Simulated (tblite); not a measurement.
All values are computed: GFN2-xTB (tblite) harmonic vibrations without scaling, gas phase. Against measured fundamentals such values can be off by several per cent, at times by over 20. Modes of hydrogen on silicon can be 10 to 20 % off. One conformer each. Thermal functions are those of the rigid rotor and harmonic oscillator, without mixing of conformers.

Question: Order these by their heat capacity Cp at 298.15 K, highest first (J/(mol K)).
A. `COc1cnc[nH]1`
B. `C=C(C)[C@@H]1C[SiH2][C@@H]1CF`
C. `Cc1nnc(C)o1`
D. `O=[N+]([O-])O`
E. `CNP1(=N)C=CC=C1`
F. `C=C(C)[Si](N)(N)C(F)(F)F`
G. `NCC(C)(C)CC#N`

Answer: F (210.5), B (180.8), G (157.6), E (151.1), C (107.3), A (105.5), D (54.1).

```tsv
SMILES	atoms	mass (u)	symmetry number	modes under 300 cm⁻¹	ZPE (kJ/mol)	S translation (J/(mol K))	S rotation	S vibration	S	Cp
C=C(C)[Si](N)(N)C(F)(F)F	19	170.05	1	13	350.5	172.9	126.1	195.8	494.7	210.5
C=C(C)[C@@H]1C[SiH2][C@@H]1CF	22	144.08	1	8	466.5	170.8	124.5	135.1	430.5	180.8
CC(C)(CN)CC#N	20	112.10	1	7	455.0	167.7	119.0	109.0	395.7	157.6
CNP1(=N)C=CC=C1	17	128.05	1	6	346.5	169.4	118.8	99.4	387.6	151.1
Cc1nnc(C)o1	13	98.05	2	4	261.2	166.0	106.7	71.4	344.1	107.3
COc1cnc[nH]1	13	98.05	1	3	263.8	166.0	112.4	54.6	333.1	105.5
O=[N+]([O-])O	5	63.00	1	0	66.4	160.5	97.1	8.6	266.3	54.1
```

Entropies and Cp are for 298.15 K and 1 bar.

Timing: 4 of the runs behind this (GFN2-xTB harmonic vibrations; inputs of 13 to 22 atoms) took 0.81 to 3.4 s of wall time each, on one thread of Arm Neoverse N1 or Intel Xeon at 2.5 GHz. The hosts were shared with other jobs.
